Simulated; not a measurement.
Cost and result up the ladder for cis-FeF2(en)2 (C4H16F2FeN4) (27 atoms). The state is a quintet with charge 0. Geometry: r2SCAN-D4/def2-SVP.

```tsv
atom	x (Å)	y (Å)	z (Å)
C1	0.608	-2.279	1.452
C2	-0.196	-2.864	0.293
C3	0.594	2.782	-0.376
C4	0.456	2.119	-1.745
F5	-1.278	-0.195	2.064
F6	-2.006	0.737	-1.146
Fe7	-0.796	0.129	0.227
N8	1.069	-0.918	1.148
N9	-1.355	-2.019	0.037
N10	-0.474	2.311	0.496
N11	0.539	0.656	-1.647
H12	2.013	-0.908	0.762
H13	1.045	-0.357	1.998
H14	1.433	-2.969	1.713
H15	-0.062	-2.190	2.320
H16	0.426	-2.886	-0.621
H17	-0.452	-3.917	0.537
H18	-1.954	-1.955	0.865
H19	-1.910	-2.316	-0.763
H20	-1.393	2.537	0.105
H21	-0.415	2.672	1.447
H22	0.608	3.884	-0.516
H23	1.562	2.501	0.079
H24	-0.546	2.354	-2.136
H25	1.206	2.547	-2.437
H26	1.457	0.301	-1.914
H27	-0.179	0.242	-2.242
```

The program on 2 threads of AMD EPYC 7R13 on a shared host and a share (18 GiB) of an NVIDIA H100 80GB HBM3. Times are rough, and most runs start from the orbitals of an earlier one. PBE0-D4/def2-TZVP serves as the yardstick here, not as an exact answer. Differences are given only for rows in sets of like size (and for xTB, whose basis is part of the method), since another set adds its own error. Binding counts from free atoms at the same level (C triplet, F doublet, Fe quintet, N quartet, H doublet; other spins of the atoms weren't run), without zero-point energy or a counterpoise term.

Correlated methods freeze 15 core orbitals; core or outer-core shells of Fe are correlated, in sets that lack core-valence functions. Single mean-field runs in def2-TZVP are fitted with def2-universal-jkfit. No other spin state of charge 0 was run. Another isomer (quintet) lies 0.40 eV lower at PBE0-D4/def2-TZVP; other spin states weren't run for this one.

Run but left out: HF/STO-3G (⟨S²⟩ 6.98, where a pure state has 6.00).

Correlated methods converge slowly with the basis.

```json
{"level": "PBE-D4/def2-SVP", "functions": "251", "wall time": "3.7 s"}
{"level": "PBE0-D4/def2-TZVP", "functions": "451", "wall time": "4.1 s"}
{"level": "PBE-D4/def2-TZVP (with forces)", "functions": "451", "wall time": "5 s"}
{"level": "BLYP-D4/def2-TZVP", "functions": "451", "wall time": "6 s"}
{"level": "PBE0-D4/def2-SVP", "functions": "251", "wall time": "6 s"}
{"level": "r2SCAN-D4/def2-TZVP", "functions": "451", "wall time": "7 s"}
{"level": "MP2/def2-TZVP", "functions": "451", "wall time": "7 s"}
```

Question: Estimate what each level gives for the binding energy per atom (eV).

Answer: 
| level | binding energy per atom (eV) | difference from PBE0-D4/def2-TZVP (eV) |
| --- | --- | --- |
| PBE-D4/def2-SVP | 3.97 | – |
| PBE0-D4/def2-TZVP | 3.84 | 0.00 |
| PBE-D4/def2-TZVP (with forces) | 3.92 | 0.08 |
| BLYP-D4/def2-TZVP | 3.84 | 0.00 |
| PBE0-D4/def2-SVP | 3.88 | – |
| r2SCAN-D4/def2-TZVP | 3.83 | -0.01 |
| MP2/def2-TZVP | 3.72 | -0.12 |
